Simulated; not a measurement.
Exchange energies: the exact (Fock) value of the Kohn-Sham orbitals and density-functional approximations, as 100 (|E| - |E exact|)/|E exact|, negative where the magnitude is too small. Species: Xe3+ [Kr] 4d10 5s2 5p3; Rn3+ [Hg] 6p3; Ne [Ne]; Ag [Kr] 4d10 5s1; Mg2+ [Ne]. Calculated with a radial shooting solver on a logarithmic mesh with Libxc functionals: non-relativistic Kohn-Sham, exchange-only B88, spin-polarised, spherical densities, point nucleus. Every spin shell is full or empty, so the densities are truly spherical. Functionals are evaluated on that one density, not self-consistently.

functional,Xe3+,Rn3+,Ne,Ag,Mg2+
exact (hartree),-178.128,-386.505,-12.0287,-143.821,-15.6267
LDA,-4.73,-3.72,-8.68,-4.92,-8.66
B88,+0.02,+0.03,+0.48,+0.08,+0.08
PBE,-0.43,-0.37,-0.10,-0.38,-0.53
revPBE,-0.30,-0.29,+0.47,-0.23,+0.01
RPBE,-0.25,-0.26,+0.65,-0.17,+0.17
PW86,-0.23,-0.45,+1.18,-0.11,+0.65
WC,-0.84,-0.64,-1.41,-0.83,-1.72
G96,+0.35,+0.43,+0.51,+0.39,+0.18
EV93,-0.34,-0.56,+2.48,-0.21,+1.76
APBE,+0.28,+0.20,+1.17,+0.38,+0.68
TPSS,-0.32,-0.48,+0.81,-0.21,+0.40
revTPSS,-0.94,-0.93,+0.24,-0.86,-0.20
MS2,-0.61,-0.70,+0.66,-0.52,+0.28
MVS,+0.06,+0.04,+0.22,+0.10,-0.04

Timing: 5 timed runs behind this took 0.12 to 0.34 s of wall time each (median 0.25 s), on one thread (processor not recorded).
